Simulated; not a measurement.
The numbers below are computed, except where a source is named.
How relativity changes the ionisation of the nobelium ion No2+ ([Rn] 5f14) to No3+ ([Rn] 5f13). Spin-unpolarised spherical Kohn-Sham, LDA (Slater exchange, Perdew-Wang correlation), point nucleus unless stated (finite: rms radius 5.8989 fm), a radial shooting solver on a logarithmic mesh with Libxc functionals. A level marked "c x" has the speed of light scaled by that factor and shares open shells by 2j + 1; other Dirac levels either fill j = l - 1/2 first or share by 2j + 1.

level,E(No2+) (hartree),E(No3+) (hartree),IE (eV),HOMO,<r> HOMO (bohr)
non-rel.,-32782.6364,-32781.2583,37.499,5f,0.9697
scalar-rel.,-36574.1252,-36573.0600,28.986,5f,1.048
"scalar-rel., finite nucleus",-36523.5168,-36522.4508,29.007,5f,1.048
"Dirac, 2j+1 shares",-36793.3839,-36792.3327,28.606,5f7/2,1.073
"Dirac, low j first",-36793.3839,-36792.3716,27.547,5f7/2,1.073
"Dirac, 2j+1 shares, finite nucleus",-36741.2712,-36740.2190,28.631,5f7/2,1.073
"Dirac, c x 1.25",-35005.7706,-35004.6049,31.718,5f7/2,1.028
"Dirac, c x 2",-33551.0919,-33549.7974,35.224,5f7/2,0.9899
"Dirac, c x 5",-32898.8473,-32897.4826,37.135,5f7/2,0.9727

NIST Atomic Spectra Database: 25.8 eV (semi-empirical). The relativistic part of the total energy of No2+ is -3959 hartree (Dirac, 2j+1 shares, finite nucleus), 12 % of the non-relativistic value. Spin polarisation and multiplet splitting of open shells are left out at every level.

Beside tabulated values, note that relativity, absent from the non-relativistic runs, is large for the heavy elements, and spin-unpolarised runs miss the spin-polarisation part of the exchange energy of open shells, and scalar-relativistic runs lack spin-orbit coupling.

Run times: 18 timed runs behind this took 0.15 to 0.26 s of wall time each (median 0.23 s), on one thread (processor not recorded).
